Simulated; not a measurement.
Isoelectronic series with 73 electrons, each ion in its NIST ground configuration. All-electron calculation, scalar-relativistic Kohn-Sham, PBE, spin-polarised, spherical densities, point nucleus; open shells are filled with parallel spins first (spin-orbit coupling, left out, can overturn this in heavy ions). Program: a radial shooting solver on a logarithmic mesh with Libxc functionals. Total energies (hartree) and mean radii <r> (bohr) (* marks an orbital that is empty in some or all of the ions):

Tl8+: configuration [Xe] 4f14 5d5; E (hartree) -20228.5813; 6s up* 1.762; 5d down* 1.172; 5d up 1.169; 5p down 0.9645; 5p up 0.9693; 4f down 0.4637
Po11+: configuration [Xe] 4f14 5d5; E (hartree) -22157.4726; 6s up* 1.537; 5d down* 1.030; 5d up 1.028; 5p down 0.8791; 5p up 0.8824; 4f down 0.4248
Fr14+: configuration [Xe] 4f14 5d5; E (hartree) -24197.8665; 6s up* 1.369; 5d down* 0.9244; 5d up 0.9233; 5p down 0.8083; 5p up 0.8108; 4f down 0.3928
Th17+: configuration [Xe] 4f14 5d5; E (hartree) -26353.9812; 6s up* 1.238; 5d down* 0.8417; 5d up 0.8410; 5p down 0.7486; 5p up 0.7505; 4f down 0.3659
Np20+: configuration [Xe] 4f14 5d5; E (hartree) -28630.7161; 6s up* 1.131; 5d down* 0.7743; 5d up 0.7738; 5p down 0.6974; 5p up 0.6989; 4f down 0.3428
Cm23+: configuration [Xe] 4f14 5d5; E (hartree) -31033.7797; 6s up* 1.041; 5d down* 0.7180; 5d up 0.7177; 5p down 0.6529; 5p up 0.6541; 4f down 0.3226
Es26+: configuration [Xe] 4f14 5d5; E (hartree) -33569.8709; 6s up* 0.9644; 5d down* 0.6700; 5d up 0.6698; 5p down 0.6138; 5p up 0.6148; 4f down 0.3049
No29+: configuration [Xe] 4f14 5d5; E (hartree) -36246.9324; 6s up* 0.8978; 5d down* 0.6285; 5d up 0.6283; 5p down 0.5791; 5p up 0.5799; 4f down 0.2891
Db32+: configuration [Xe] 4f14 5d5; E (hartree) -39074.5061; 6s up* 0.8391; 5d down* 0.5921; 5d up 0.5919; 5p down 0.5480; 5p up 0.5488; 4f down 0.2750
Hs35+: configuration [Xe] 4f14 5d5; E (hartree) -42064.2442; 6s up* 0.7868; 5d down* 0.5598; 5d up 0.5597; 5p down 0.5200; 5p up 0.5207; 4f down 0.2622

Cost: 10 timed runs behind this took 0.38 to 6 s of wall time each (median 0.41 s), on one thread of Arm Neoverse N1. The hosts were shared, so the times are rough.
